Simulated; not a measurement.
Isoelectronic series with 67 electrons, each ion in its NIST ground configuration. All-electron calculation, scalar-relativistic Kohn-Sham, PBE, spin-unpolarised, spherical densities, point nucleus. Program: a radial shooting solver on a logarithmic mesh with Libxc functionals. Total energies (hartree) and mean radii <r> (bohr):

| ion | configuration | E (hartree) | 5p | 5s | 4f |
|---|---|---|---|---|---|
| Pb15+ | [Kr] 4d10 4f14 5s2 5p5 | -20809.3433 | 0.8856 | 0.8063 | 0.4434 |
| Bi16+ | [Kr] 4d10 4f14 5s2 5p5 | -21446.1529 | 0.8603 | 0.7845 | 0.4307 |
| Po17+ | [Kr] 4d10 4f14 5s2 5p5 | -22094.9295 | 0.8365 | 0.7638 | 0.4189 |
| At18+ | [Kr] 4d10 4f14 5s2 5p5 | -22755.8168 | 0.8141 | 0.7441 | 0.4079 |
| Rn19+ | [Kr] 4d10 4f14 5s2 5p5 | -23428.9652 | 0.7929 | 0.7254 | 0.3975 |
| Fr20+ | [Kr] 4d10 4f14 5s2 5p5 | -24114.5325 | 0.7728 | 0.7076 | 0.3877 |
| Ra21+ | [Kr] 4d10 4f14 5s2 5p5 | -24812.6842 | 0.7538 | 0.6905 | 0.3784 |
| Ac22+ | [Kr] 4d10 4f14 5s2 5p5 | -25523.5935 | 0.7357 | 0.6742 | 0.3696 |
| Th23+ | [Kr] 4d10 4f14 5s2 5p5 | -26247.4426 | 0.7185 | 0.6586 | 0.3613 |
| Pa24+ | [Kr] 4d10 4f14 5s2 5p5 | -26984.4228 | 0.7021 | 0.6437 | 0.3534 |
| U25+ | [Kr] 4d10 4f14 5s2 5p5 | -27734.7347 | 0.6865 | 0.6293 | 0.3458 |
| Np26+ | [Kr] 4d10 4f14 5s2 5p5 | -28498.5899 | 0.6716 | 0.6155 | 0.3386 |

Time and hardware: 12 timed runs behind this took 0.22 to 0.28 s of wall time each (median 0.24 s), on one thread (processor not recorded).
